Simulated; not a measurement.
Reactions of C9H16 (`CCC#CCCCCC`).

Isolated molecules relaxed with PBE0-D4/def2-TZVP; ΔE leaves out vibrations. CBS: MP2 limit from def2 TZ/QZ plus the TZ coupled-cluster correction, frozen cores. This one scheme is used for every species. DFT in def2-TZVPP. Elements past krypton have def2 core potentials. For Br, Ge, Te outer-core shells are correlated without core-valence functions, which leaves a few kJ/mol of doubt a bond. Scalar relativity is left out up to krypton. Each species was taken in one conformer, which may not be the lowest.

| reaction | ωB97X-V (kJ/mol) | r2SCAN-D4 (kJ/mol) | ωB97M-V (kJ/mol) | CCSD/CBS(def2) (kJ/mol) | CCSD(T)/CBS(def2) (kJ/mol) |
| --- | --- | --- | --- | --- | --- |
| `CCC#CCCCCC` + H₂S → `CCCCCS` + `C#CCC` | 31 | 33 | 30 | 31 | 30 |
| `CCC#CCCCCC` + `C=C(C)C` → `C=C(C)CCC` + `C#CCCCCC` | 24 | 28 | 23 | 21 | 20 |
| `CCC#CCCCCC` + `[SiH3][TeH]` → `CC[Te][SiH3]` + `C#CCCCCC` | 24 | 22 | 21 | 15 | 12 |
| `CCC#CCCCCC` + `[SiH3]NP` → `CCN([SiH3])P` + `CCC#CCCC` | 27 | 27 | 27 | 30 | 28 |
| `CCC#CCCCCC` + `CCCCO` → `CCCCOCCCC` + `CC#CCC` | 32 | 32 | 34 | 38 | 38 |
| `CCC#CCCCCC` + CH₃SH → `CCCSC` + `CCC#CCC` | 2 | -1 | 2 | 4 | 2 |
| `CCC#CCCCCC` + HBr → `CCCBr` + `CCC#CCC` | 9 | 6 | 9 | 9 | 9 |
| `CCC#CCCCCC` + `[CH3][GeH3]` → `C[CH2][GeH2][CH3]` + `CCC#CCCC` | -17 | -20 | -19 | -21 | -21 |
| `CCC#CCCCCC` + `CCC` → `CCCCCC(C)C` + `C#CCC` | 19 | 23 | 17 | 16 | 15 |
| `CCC#CCCCCC` + `CCCCCl` → `CCCCCCCCCl` + `CC#CCC` | 2 | 3 | 3 | 2 | 2 |

Largest T1 diagnostic: 0.012, for `[SiH3]NP`.

Wall-clock times of runs on species here (2 to 27 atoms): PBE0-D4/def2-TZVPP single point (26 runs), 0.25 to 14 s each on 2 to 6 threads, plus one NVIDIA H100 GPU for 10 of the runs; PBE0-D4/def2-TZVP vibrational analysis (16 runs), 2.9 s to 5.2 min each on 2 to 4 threads, plus one NVIDIA H100 GPU for one of the runs. They ran on various AMD EPYC, Arm Neoverse and Intel Xeon processors (where recorded). Some hosts and some GPUs were shared, so the times are rough. The program was a development build.
